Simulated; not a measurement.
Results of a calculation; reference values are marked as such.
All-electron atom: Hf2+ in [Xe] 4f14 5d1 6d1 (not the ground configuration). Level of theory: scalar-relativistic Kohn-Sham, exchange-only r2SCAN, spin-polarised, spherical densities, finite nucleus; open shells are filled with parallel spins first (spin-orbit coupling, left out, can overturn this in heavy ions); meta-GGA in the generalised Kohn-Sham scheme; Fermi nuclear charge, rms radius 5.347 fm (a radial shooting solver on a logarithmic mesh with Libxc functionals).

Normalised radial functions P(r) = r R(r), r in bohr:

```
   r/bohr * 5s down, o 4f down, + 6d up (the largest magnitude, 1.23, reaches the edge; | marks zero, & curves that meet)
 0.001129                             &*
 0.001325                             & *
 0.001555                             & *
 0.001825                             & *
 0.002142                             & *
 0.002513                             & *
  0.00295                             &  *
 0.003461                             &  *
 0.004095                             &  *
 0.004805                             &  *
 0.005639                             &   *
 0.006617                             &   *
 0.007765                             &   *
 0.009113                             &   *
  0.01069                             &   *
  0.01255                             &  *
  0.01473                             &  *
  0.01728                             & *
  0.02028                             &*
   0.0238                             &
  0.02793                           * &
  0.03278                          *  &
  0.03846                        *    &
  0.04514                       *     o+
  0.05297                       *     |&
  0.06216                       *     |&
  0.07294                         *   |&
   0.0856                            *| &
   0.1005                             | &o
   0.1188                             | +  o*
   0.1394                             | +    o*
   0.1636                             |+       *o
    0.192                             |+    *      o
   0.2254                             + *             o
   0.2645                        *   +|                   o
   0.3103                   *       + |                      o
   0.3642                *         +  |                         o
   0.4274                  *       +  |                          o
   0.5015                        *  + |                          o
   0.5886                            +|   *                    o
   0.6907                             |+           *         o
   0.8105                             | +                o*
   0.9512                             |   +           o       *
    1.116                             |    +      o           *
     1.31                             |     +  o          *
    1.537                             |     +o       *
    1.804                             |   o+    *
    2.117                             | +o  *
    2.484                             + o*
    2.915                         +   |&
    3.448                      +      &
    4.047                   +         &
    4.749                  +          &
    5.573                  +          &
     6.54                    +        &
    7.675                       +     &
    9.006                         +   &
    10.57                           + &
     12.4                            +&
    14.55                             &
    17.08                             &
```

5s down: eigenvalue -88.723 eV, 4 radial nodes at r = 0.0227, 0.0904, 0.235, 0.554 bohr, <r> = 1.13 bohr, 90 % of the charge inside 1.63 bohr. 4f down: eigenvalue -36.888 eV, 0 radial nodes, <r> = 0.671 bohr, 90 % of the charge inside 1.13 bohr. 6d up: eigenvalue -7.842 eV, 3 radial nodes at r = 0.219, 0.657, 2.45 bohr, <r> = 5.41 bohr, 90 % of the charge inside 7.74 bohr.

Timing: the run behind this took 0.46 s of wall time on one thread (processor not recorded).
